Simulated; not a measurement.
Reactions of CH$_{6}$BNZn (`B[N](C)[ZnH]`).

Gas-phase electronic energies from the program, PBE0-D4/def2-TZVP geometries. CCSD(T)/CBS is the MP2 limit (def2-TZVPP, def2-QZVPP) plus CCSD(T) − MP2 in def2-TZVPP, frozen cores. This one scheme is used for every species. DFT in def2-TZVPP. Scalar relativity is left out up to krypton. Each species was taken in one conformer, which may not be the lowest.

| reaction | ωB97X-V (kJ/mol) | PBE0-D4 (kJ/mol) | HF/CBS(def2) (kJ/mol) |
| --- | --- | --- | --- |
| `B[N](C)[ZnH]` + H₂S → `BS` + `C[NH][ZnH]` | 62 | 61 | 63 |
| `B[N](C)[ZnH]` + `COBCl` → `BB(Cl)OC` + `C[NH][ZnH]` | 181 | 182 | 182 |
| `B[N](C)[ZnH]` + CH₃OH → `O[CH2][ZnH]` + `BNC` | 60 | 57 | 69 |
| `B[N](C)[ZnH]` + `C[SiH2]O` → `C[SiH2][O][ZnH]` + `BNC` | -60 | -55 | -77 |
| `B[N](C)[ZnH]` + `OC(F)F` → `FC(F)[O][ZnH]` + `BNC` | -61 | -55 | -75 |
| `B[N](C)[ZnH]` + `CC1[SiH2]S1` → `BC1[SiH2]S1` + `C[N](C)[ZnH]` | 153 | 152 | 160 |
| `B[N](C)[ZnH]` + `CCC=O` → `CC[C](=O)[ZnH]` + `BNC` | 40 | 36 | 48 |
| `B[N](C)[ZnH]` + `NC(=O)S` → `BNC(=O)S` + `C[NH][ZnH]` | 35 | 39 | 31 |
| `B[N](C)[ZnH]` + `CB(C)F` → `[CH3][ZnH]` + `BN(C)B(C)F` | -45 | -45 | -45 |
| `B[N](C)[ZnH]` + `NC[SiH3]` → `N[CH]([SiH3])[ZnH]` + `BNC` | 48 | 41 | 61 |

Problem. Give the CCSD(T)/CBS values in the same order. (Best estimate.)

Solution. Computed: 65, 186, 64, -59, -57, 157, 43, 37, -45, 48 kJ/mol.

Largest T1 diagnostic: 0.016, for `CC[C](=O)[ZnH]`.

Wall-clock times of runs on species here: PBE0-D4/def2-TZVP vibrational analysis (21 runs), 2.9 s to 4.3 min each. They ran on 2 to 4 threads of various AMD EPYC, Arm Neoverse and Intel Xeon processors (where recorded), plus one NVIDIA H100 GPU for one of the runs. Some shared hosts and GPUs; development build.
